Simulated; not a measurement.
Ds, configuration [Rn] 5f14 6d9 7s1 (a chosen configuration; the ground configuration is not known).

Method: scalar-relativistic Kohn-Sham, PBEsol, spin-unpolarised, spherical densities, finite nucleus; Fermi nuclear charge, rms radius 6.05 fm (estimated from 0.836 A^(1/3) + 0.57 fm); hard spherical wall at 2.5 bohr; computed with a radial shooting solver on a logarithmic mesh with Libxc functionals.

Energy parts (eV):
total: -1215207.25
kinetic: 1583985.13
electron-nucleus: -3221412.83
Hartree: 439965.23
exchange-correlation: -17744.79

Orbitals (lengths in bohr, moments of r in powers of bohr):
orbital  occ.  eigenvalue (eV)       <r^4>
1s          2        -182821.3   6.996e-08
2s          2        -36846.58   8.625e-06
2p          6        -28044.59  0.00001010
3s          2        -9790.005   0.0003063
3p          6        -7435.131   0.0004423
3d         10        -5946.552   0.0003552
4s          2        -2732.649    0.005744
4p          6        -1970.094    0.009150
4d         10        -1403.592     0.01114
4f         14        -869.3264     0.01029
5s          2        -662.3539     0.08468
5p          6        -410.1658      0.1536
5d         10        -206.3222      0.2719
5f         14         -20.3858      0.7950
6s          2         -84.8883       1.658
6p          6         -21.7980       3.612
6d          9          29.7371       6.317
6f          0          81.5438       8.911
7s          1          45.0637       9.310
7p          0          84.6749       9.897
7d          0         136.6264       9.511

The highest occupied level is 7s at 45.064 eV. The density falls to 0.001 e/bohr^3 at r = 2.45 bohr. The pressure on the wall is 4990 GPa.

Run time: the calculation behind this took 0.14 s of wall time on one thread (processor not recorded).
